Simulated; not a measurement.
`CC(F)[O][GaH][NH2]`. Charge 0, multiplicity 1. The geometry is a stationary point of PBE0-D4/def2-TZVP. It is one conformer, not always the lowest.

```xyz
13

C    -1.327    0.610   -1.502
C    -1.349   -0.093   -0.169
F    -1.279   -1.475   -0.420
O    -0.333    0.261    0.663
Ga    1.327   -0.433    0.479
N     2.273   -0.100    1.976
H    -2.165    0.288   -2.122
H    -0.394    0.385   -2.026
H    -1.393    1.688   -1.346
H    -2.302    0.058    0.353
H     1.854   -1.121   -0.801
H     3.222   -0.392    2.123
H     1.865    0.323    2.792
```

(1) What is the dipole moment at B3LYP/def2-TZVPP? (Estimate.)

(2) And with PBE, r2SCAN, ωB97M-V? (An estimate is asked.)

(3) Give the Mulliken charges with B3LYP, r2SCAN, PBE in def2-TZVPP. (Estimate.)

Answers

(1) Computed: 1.52 D, with components (1.18, 0.95, 0.16) D in this frame, pointing from negative to positive charge.

(2) The program gave: PBE 1.53 D, r2SCAN 1.53 D, ωB97M-V 1.49 D.

(3) Computed: 
```
atom  B3LYP  r2SCAN    PBE
  C1  -0.27   -0.16  -0.27
  C2   0.34    0.40   0.27
  F3  -0.28   -0.27  -0.23
  O4  -0.41   -0.42  -0.33
 Ga5   0.39    0.39   0.29
  N6  -0.39   -0.44  -0.37
  H7   0.09    0.05   0.09
  H8   0.08    0.05   0.09
  H9   0.09    0.05   0.09
 H10   0.08    0.03   0.07
 H11  -0.02   -0.01  -0.01
 H12   0.14    0.16   0.15
 H13   0.15    0.17   0.16
```

B3LYP here is the variant with VWN-RPA as its local correlation; programs differ in this.

Wall times of runs on this molecule (13 atoms): B97M-V/def2-TZVPP single point, 6.5 s; PBE0-D4/def2-TZVPP single point, 7.5 s; wB97M-V/def2-TZVPP single point, 7.5 s; PBE0-D4/def2-TZVP relaxation, 71 s; PBE0-D4/def2-TZVP vibrational analysis, 1.9 min. They ran on one NVIDIA H100 GPU, with 2 threads of AMD EPYC 7R13. The hosts and some GPUs were shared, so the times are rough. The program was a development build.
